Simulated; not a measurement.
Gas-phase electronic energies from the program, PBE0-D4/def2-TZVP geometries. CCSD(T)/CBS adds triple-zeta CCSD(T) − MP2 to the extrapolated MP2 energy (def2 sets, frozen cores). Functionals use def2-TZVPP. B3LYP here is the variant with VWN-RPA as its local correlation; programs differ in this. For Ge outer-core shells are correlated without core-valence functions, which leaves a few kJ/mol of doubt a bond. Scalar relativity is left out up to krypton. One conformer a species, not always the lowest.

Reaction (formal exchange of groups at a B–S bond): `CBSCN` + `C[S][GeH3]` → `CB[S][GeH3]` + `CSCN`

| level | ΔE (kcal/mol) |
| --- | --- |
| r2SCAN-D4 | 0.1 |
| B3LYP-D4 | 0.0 |
| ωB97X-V | -0.4 |
| B2PLYP | -0.2 |
| B3LYP | 0.1 |
| MP2/def2-TZVPP | -0.7 |
| MP2/def2-QZVPP | -0.6 |
| CCSD/CBS(def2) | -0.5 |

What does CCSD(T)/CBS give? (Estimate.)

The program gave: -0.4 kcal/mol. The listed levels differ from it by 0.5, 0.4, 0.0, 0.2, 0.5, -0.3, -0.2, -0.1 kcal/mol.

Largest T1 diagnostic among the species: 0.013.

CCSD(T)/CBS has its own doubt, a few kJ/mol and more with outer-core shells, so smaller differences from it don't rank the levels.

Wall times of runs on species here (9 to 13 atoms): PBE0-D4/def2-TZVPP single point (4 runs), 2 to 4 s each on 2 to 4 threads; PBE0-D4/def2-TZVP vibrational analysis (2 runs), 69 s to 3.2 min each on 2 threads. They ran on various Arm Neoverse and Intel Xeon processors (where recorded). Some hosts were shared, and the program was a development build.
